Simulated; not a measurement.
CH₂BrClF (charge -1), closed shell: at the start structure of a reaction step.

in.yaml

```yaml
crystal:
  periodic: [false, false, false]
  atoms:
    - {symbol: Br, position_ang: [-0.840688, -2.017856, 0.399602]}
    - {symbol: C, position_ang: [-0.120920, -0.297402, -0.245645]}
    - {symbol: F, position_ang: [-0.115531, -0.316325, -1.601593]}
    - {symbol: Cl, position_ang: [0.958382, 2.338293, 1.160677]}
    - {symbol: H, position_ang: [0.883983, -0.195296, 0.151529]}
    - {symbol: H, position_ang: [-0.765128, 0.488587, 0.135431]}
basis:
  gaussian: {orbitals: "def2-TZVPPD.json"}
total_charge: -1
hamiltonian: {xc: {name: BHLYP}, dispersion: d4}
```

The basis file named in the input lies beside it (Basis Set Exchange, JSON).

Launched with

```bash
dft run in.yaml --threads 4 --pin off --events-out ev --progress --plain --max-ram 9574MiB
```

The run's output:

```
Functional definition: BHLYP
  name "BHLYP"
  cite "Becke, J. Chem. Phys. 98, 1372 (1993) doi:10.1063/1.464304"
  cite "Becke, Phys. Rev. A 38, 3098 (1988) doi:10.1103/PhysRevA.38.3098"
  cite "Lee, Yang & Parr, Phys. Rev. B 37, 785 (1988) doi:10.1103/PhysRevB.37.785"
  parameter a = 0.5
  exchange = (1 - a)*b88_x + a*exact_x
  correlation = lyp_c
1417 factors; their error is unknown
mean field evaluation 1: about -86355.4457 eV, gradient 2.5e1 eV
mean field evaluation 2: about -86355.9814 eV, gradient 2.4e1 eV
mean field evaluation 4: about -86357.0548 eV, gradient 1.2e0 eV
mean field evaluation 8: about -86357.7853 eV, gradient 8.0e-2 eV
mean field evaluation 16: about -86357.7853 eV, gradient 2.7e-5 eV
mean field -86357.78528699 eV, -3173.5900738875 hartree, gradient 2.7e-5 eV, S^2 0.000000; 0 other end points of the search recorded, 0 dependent functions left out
reference -86357.78546914 eV, -3173.5900805814 hartree; 35, 35 occupied and 184, 184 virtual orbitals, 1417 factors
Total energy: -86357.91814766 eV, -3173.5949564274 hartree
```

The lines “mean field evaluation” count trial sets of orbitals through the whole run, from several starts and some on an approximate energy, so they need not fall steadily or lie above the final value.

The run took about 1.8 s on 4 CPU threads of a Oxide Virtual Turin-like (shared host).
